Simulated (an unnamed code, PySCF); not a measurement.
Molecule: C$_{4}$H$_{5}$FO, charge 0, multiplicity 1. 
Coordinates optimised at B3LYP-D3(BJ)/def2-TZVP (unnamed code):
SMILES: C=C(F)CC=O
```xyz
11

C     -1.9598    -0.3652    -0.6546
C     -0.9815    -0.0685     0.1812
F     -1.1389     0.9442     1.0734
C      0.3674    -0.6940     0.2898
C      1.4753     0.2397    -0.1686
O      2.4005    -0.1159    -0.8464
H     -1.8332    -1.1622    -1.3713
H     -2.8941     0.1764    -0.6333
H      0.4222    -1.6148    -0.2876
H      0.5605    -0.9314     1.3434
H      1.3825     1.2896     0.1722
```

Quantity: vertical ionisation energy (to the doublet state of charge +1; each state is the SCF solution reached for its spin; the UHF <S^2> is 0.88 for the doublet (pure: 0.75); for the doublet the Hartree-Fock reference is unstable and T1 is 0.033), in eV. Correlated levels leave the core frozen unless marked. UHF or UKS for open shells. Spin-orbit coupling is left out. Non-relativistic.  The program attaches cautions to a run behind CCSD/aug-cc-pVDZ: other roots. The program attaches cautions to a run behind CCSD(T)/aug-cc-pVDZ: other roots.

```csv
level,program,vertical ionisation energy (eV)
HF/aug-cc-pVTZ,unnamed code,8.93
SVWN5/def2-TZVPD,unnamed code,9.30
PBE/def2-TZVPD,unnamed code,9.09
r2SCAN/def2-TZVPD,unnamed code,9.18
B3LYP/def2-TZVPD,unnamed code,9.49
PBE0/def2-TZVPD,unnamed code,9.49
BHLYP/def2-TZVPD,unnamed code,9.80
CAM-B3LYP/def2-TZVPD,unnamed code,9.82
wB97M-V/def2-TZVPD,unnamed code,9.87
wB97X-V/def2-TZVPD,unnamed code,9.88
B2PLYP/def2-TZVPD,unnamed code,9.59
RI-MP2/aug-cc-pVTZ,unnamed code,10.82
CCSD/aug-cc-pVDZ,unnamed code,9.96
CCSD(T)/aug-cc-pVDZ,unnamed code,9.84
```

For comparison, minus the highest occupied orbital energy (PySCF): 6.67 eV at TPSSh/def2-TZVPD, 7.26 eV at B3LYP/def2-TZVPD, 8.85 eV at M06-2X/def2-TZVPD.
